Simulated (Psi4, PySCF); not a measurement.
The Psi4 input:
```
memory 2 GB

molecule mol {
0 1
C    -1.657347    1.962932   -0.087266
C    -0.582489    1.153588   -0.804510
N     0.235925    0.364944    0.103015
C    -0.504080   -0.596040    0.902047
C    -1.194311   -1.738324    0.145011
C     1.392961   -0.185355   -0.585318
C     2.416122   -0.798031    0.364719
H    -1.224894    2.472324    0.769766
H    -2.063240    2.707117   -0.768481
H    -2.476661    1.334531    0.251694
H    -1.049892    0.535263   -1.591671
H     0.094425    1.853335   -1.304804
H     0.192266   -1.019775    1.628118
H    -1.253822   -0.039628    1.467663
H    -0.470196   -2.340082   -0.399006
H    -1.926483   -1.353022   -0.560593
H    -1.709114   -2.381759    0.854174
H     1.109901   -0.928626   -1.352025
H     1.869945    0.649902   -1.107796
H     2.080297   -1.754137    0.757325
H     3.350003   -0.961934   -0.167838
H     2.600855   -0.120737    1.194264
}

set {
  basis sto-3g
  reference rks
  scf_type pk
  puream true
  d_convergence 1e-8
  dft_radial_points 99
  dft_spherical_points 590
}

energy('pbe0')
print_variables()
```

### Question
Write the same job for PySCF.

### Answer
One answer among several that fit: 
```python
from pyscf import gto, scf, dft

mol = gto.M(
    atom='''
C    -1.65734729    1.96293200   -0.08726551
C    -0.58248885    1.15358805   -0.80450976
N     0.23592547    0.36494374    0.10301469
C    -0.50408012   -0.59603970    0.90204749
C    -1.19431138   -1.73832383    0.14501123
C     1.39296132   -0.18535539   -0.58531764
C     2.41612174   -0.79803091    0.36471871
H    -1.22489425    2.47232377    0.76976579
H    -2.06324031    2.70711693   -0.76848101
H    -2.47666120    1.33453075    0.25169408
H    -1.04989212    0.53526331   -1.59167111
H     0.09442522    1.85333510   -1.30480418
H     0.19226591   -1.01977462    1.62811825
H    -1.25382218   -0.03962832    1.46766311
H    -0.47019606   -2.34008150   -0.39900618
H    -1.92648327   -1.35302233   -0.56059299
H    -1.70911395   -2.38175945    0.85417407
H     1.10990088   -0.92862616   -1.35202467
H     1.86994548    0.64990246   -1.10779590
H     2.08029684   -1.75413693    0.75732531
H     3.35000295   -0.96193364   -0.16783802
H     2.60085512   -0.12073685    1.19426353
''',
    basis='sto-3g',
    verbose=4,
)

mf = dft.RKS(mol)
mf.xc = 'pbe0'
mf.grids.atom_grid = (99, 590)
mf.grids.prune = None
mf.kernel()
```

Both were run: Psi4 gave -288.554927 Eh and PySCF -288.554929 Eh, 0.002 mEh apart.
